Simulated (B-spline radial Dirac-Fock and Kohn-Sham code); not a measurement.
Electron momentum distribution of Th: Compton profiles

System: the Th atom in the configuration [Rn] 6d4 (an excited configuration).

These are calculated numbers from a radial atomic solver; the model is the impulse approximation on configuration-average Dirac-Fock orbitals. pz is in atomic units of momentum; subshell profiles are per electron, for a selection of subshells; open shells are spread over both j values by their weights.

| pz | J total | J 1s1/2 | J 3d3/2 | J 4p3/2 | J 6d5/2 |
| --- | --- | --- | --- | --- | --- |
| 0 | 12.22 | 0.00769 | 0.0251 | 0.0826 | 0.629 |
| 0.2 | 12.11 | 0.00769 | 0.0251 | 0.0826 | 0.626 |
| 0.3 | 11.91 | 0.00769 | 0.0251 | 0.0826 | 0.607 |
| 0.4 | 11.53 | 0.00769 | 0.0251 | 0.0826 | 0.559 |
| 0.5 | 10.98 | 0.00769 | 0.0251 | 0.0826 | 0.487 |
| 0.6 | 10.33 | 0.00769 | 0.0251 | 0.0826 | 0.403 |
| 0.8 | 8.958 | 0.00769 | 0.0251 | 0.0825 | 0.249 |
| 1 | 7.749 | 0.00769 | 0.0251 | 0.0824 | 0.140 |
| 1.2 | 6.823 | 0.00769 | 0.0251 | 0.0822 | 0.0737 |
| 1.4 | 6.168 | 0.00769 | 0.0251 | 0.0819 | 0.0372 |
| 1.6 | 5.712 | 0.00768 | 0.0251 | 0.0814 | 0.0187 |
| 1.8 | 5.375 | 0.00768 | 0.0251 | 0.0808 | 0.0102 |
| 2 | 5.094 | 0.00768 | 0.0251 | 0.0800 | 0.00674 |
| 2.5 | 4.442 | 0.00768 | 0.0251 | 0.0768 | 0.00549 |
| 3 | 3.813 | 0.00767 | 0.0251 | 0.0721 | 0.00506 |
| 4 | 2.891 | 0.00765 | 0.0250 | 0.0585 | 0.00237 |
| 5 | 2.406 | 0.00763 | 0.0250 | 0.0423 | 0.000751 |
| 7 | 1.773 | 0.00758 | 0.0247 | 0.0167 | 0.000328 |
| 10 | 1.052 | 0.00747 | 0.0231 | 0.00610 | 0.000182 |
| 15 | 0.5187 | 0.00721 | 0.0173 | 0.00467 | 2.64e-05 |
| 20 | 0.2965 | 0.00687 | 0.0105 | 0.00155 | 2.21e-05 |
| 30 | 0.1188 | 0.00601 | 0.00288 | 0.000393 | 8.91e-06 |
| 40 | 0.05686 | 0.00506 | 0.000726 | 0.000326 | 2.24e-06 |
| 60 | 0.01861 | 0.00330 | 6.05e-05 | 9.03e-05 | < 1e-6 |
| 100 | 0.004329 | 0.00126 | 1.52e-06 | 6.24e-06 | < 1e-6 |

J(0) = 12.22. The 6p3/2 subshell gives the largest part, 15 %.

Mean momentum ⟨p⟩ by subshell (a.u.): 1s1/2 107, 2s1/2 38.0, 2p1/2 49.4, 2p3/2 40.3, 3s1/2 18.9, 3p1/2 22.5, 3p3/2 19.8, 3d3/2 23.8, 3d5/2 22.9, 4s1/2 10.1, 4p1/2 11.3, 4p3/2 10.2, 4d3/2 11.4, 4d5/2 11.1, 4f5/2 12.0, 4f7/2 11.9, 5s1/2 4.91, 5p1/2 5.27, 5p3/2 4.76, 5d3/2 4.78, 5d5/2 4.63, 6s1/2 2.07, 6p1/2 2.10, 6p3/2 1.83, 6d3/2 1.21, 6d5/2 1.14.
